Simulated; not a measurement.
The fermium ion Fm48+, configuration [Kr] 4d10 4f6.

Calculated with a radial shooting solver on a logarithmic mesh with Libxc functionals: Dirac Kohn-Sham, relativistic LDA (MacDonald-Vosko exchange, VWN5 correlation), spin-unpolarised, spherical densities, finite nucleus; open shells fill j = l - 1/2 first; Fermi nuclear charge, rms radius 5.89 fm (estimated from 0.836 A^(1/3) + 0.57 fm).

Energy parts (hartree):
total: -33292.7113
kinetic: 42980.3872
electron-nucleus: -83674.7016
Hartree: 7762.0891
exchange-correlation: -360.4860

Orbitals (lengths in bohr, moments of r in powers of bohr):
orbital,occ.,eigenvalue (hartree),<r^2>
1s1/2,2,-5259.656,0.0002074
2s1/2,2,-1079.250,0.003007
2p1/2,2,-1048.076,0.002026
2p3/2,4,-836.8151,0.003177
3s1/2,2,-336.8593,0.01934
3p1/2,2,-322.4242,0.01717
3p3/2,4,-272.0986,0.02300
3d3/2,4,-249.6113,0.01702
3d5/2,6,-239.8395,0.01853
4s1/2,2,-140.7971,0.08234
4p1/2,2,-134.1211,0.08027
4p3/2,4,-118.8877,0.1008
4d3/2,4,-108.4983,0.09460
4d5/2,6,-105.6140,0.1003
4f5/2,6,-92.58113,0.08270
4f7/2,0,-91.70034,0.08496
5s1/2,0,-75.92785,0.2611
5p1/2,0,-72.77675,0.2644
5p3/2,0,-66.77706,0.3137

The highest occupied level is 4f5/2 at -2519.3 eV. For comparison, the ionisation energy in NIST's Atomic Spectra Database is 2490 eV (theoretical). In exact Kohn-Sham theory the highest level is minus the ionisation energy, but local and semilocal functionals leave it too shallow, through self-interaction and a potential that decays too fast; potentials with the right tail come closer.

Beside tabulated values, note that spin-unpolarised runs miss the spin-polarisation part of the exchange energy of open shells.

The calculation behind this took 0.11 s (wall time) on one thread (processor not recorded).
